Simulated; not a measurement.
Charge is removed step by step from the 2s1/2 level of Zr+, starting from [Kr] 4d2 5s1. Level of theory: Dirac Kohn-Sham, PBEsol, spin-unpolarised, spherical densities, finite nucleus; open shells fill j = l - 1/2 first; Fermi nuclear charge, rms radius 4.2694 fm (a radial shooting solver on a logarithmic mesh with Libxc functionals). At the starting occupation the eigenvalue is -2473.4 eV. Estimate the energy to remove one whole electron from this level, the eigenvalue at the end, and how far E(n) bends from a straight line.

Answer. Delta-SCF 2516.7 eV; final eigenvalue -2560.6 eV; the deviation from the straight line is -10.900 eV at 0.5 electron removed, the largest on the grid computed. Slater's transition state (half an electron removed) gives 2516.5 eV. Integrating minus the eigenvalue over the occupation (Janak's theorem) gives 2516.7 eV. The mean slope of the eigenvalue, de/dn, is 87.2 eV per electron.

Run times: 9 timed runs behind this needed 0.09 to 0.11 s of wall time each (median 0.1 s), on one thread (processor not recorded).
